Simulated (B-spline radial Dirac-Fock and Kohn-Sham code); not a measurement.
## X-ray scattering factor of Md⁺

System: Md⁺ in the configuration [Rn] 5f13 7s1.

The computed values come from a radial atomic solver: configuration-average Dirac-Fock orbitals. f₀ is the Fourier transform of the spherical electron density, S the Waller-Hartree incoherent function, and s = sin θ/λ. The electron scattering factor follows from the Mott-Bethe formula f_e = 0.023934 Å⁻¹·(Z − f₀)/s².

```
s (Å⁻¹)       f₀       S  f_e (Å)
      0  100.000   0.000        –
   0.05   98.816   1.454   20.913
    0.1   95.709   4.600   12.663
   0.15   91.496   8.065   10.110
    0.2   86.757  11.360    8.522
   0.25   81.852  14.333    7.333
    0.3   77.039  17.066    6.372
   0.35   72.497  19.671    5.569
    0.4   68.317  22.175    4.889
   0.45   64.525  24.567    4.311
    0.5   61.102  26.842    3.820
    0.6   55.214  31.090    3.044
    0.7   50.345  35.010    2.474
    0.8   46.245  38.624    2.048
    0.9   42.739  41.950    1.722
      1   39.695  45.039    1.467
    1.1   37.009  47.923    1.266
    1.2   34.596  50.600    1.104
    1.4   30.351  55.253    0.863
    1.6   26.665  59.000    0.695
    1.8   23.462  62.084    0.573
      2   20.755  64.768    0.480
    2.5   16.105  70.579    0.325
      3   13.593  75.496    0.232
    3.5   11.912  79.467    0.174
      4   10.402  82.524    0.136
      5    7.729  86.772    0.089
      6    5.992  89.671    0.063
```

f₀ starts at the number of electrons, 100, and has fallen to half at s ≈ 0.71 Å⁻¹. The sum of ⟨r²⟩ over the electrons is 66.81 bohr². For an ion f_e diverges as s goes to zero, because of the net charge.
